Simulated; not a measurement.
Values are calculated unless marked as measured or tabulated.
The astatine ion At2+ inside a hard spherical wall (all orbitals vanish at R), configuration held at [Hg] 6p3 and not refilled when levels cross. Level of theory: scalar-relativistic Kohn-Sham, PBE, spin-polarised, spherical densities, finite nucleus; open shells are filled with parallel spins first (spin-orbit coupling, left out, can overturn this in heavy ions); Fermi nuclear charge, rms radius 5.5391 fm (a radial shooting solver on a logarithmic mesh with Libxc functionals). Eigenvalues in eV for spin up, with the zero of energy where the potential of the charges vanishes at infinity; a dash marks a level that is unbound or too diffuse for the functional's potential to be trusted. A positive occupied level is held by the wall or, in an anion where self-interaction has pushed it up, behind a barrier. The pressure on the wall is -dE/dV.

R (bohr)  E (hartree)  kinetic (hartree)    e(5p)    e(5d)    e(6s)    e(6p)  e(7s, empty)  e(6d, empty)  pressure (GPa)
free      -22858.9295          26096.324  -135.93  -58.729  -38.037  -24.017       -11.511       -10.695               0
15        -22858.9295          26096.324  -135.93  -58.729  -38.037  -24.017       -11.511       -10.695        < 0.0001
12        -22858.9295          26096.324  -135.93  -58.729  -38.037  -24.017       -11.510       -10.695        < 0.0001
8         -22858.9295          26096.325  -135.92  -58.726  -38.035  -24.015       -11.298       -10.611         0.00414
6         -22858.9256          26096.370  -135.79  -58.602  -37.937  -23.901        -9.393        -9.795           0.535
4         -22858.7130          26097.837  -133.10  -56.056  -35.787  -20.788         7.893        -1.695            61.7
3.5       -22858.3524          26099.854  -130.41  -53.565  -33.222  -16.891        23.466         5.981             218
3         -22857.3479          26104.849  -125.27  -48.819  -27.193   -7.963        53.723        21.449             849
2.5       -22854.2887          26118.627  -114.79  -38.818  -11.312   14.276        117.11        55.191            3920
2         -22843.4750          26162.660  -91.047  -13.706   37.190   77.181        266.47        137.86           23300

Run times: 10 timed runs behind this took 0.31 to 0.34 s of wall time each (median 0.32 s), on one thread (processor not recorded).
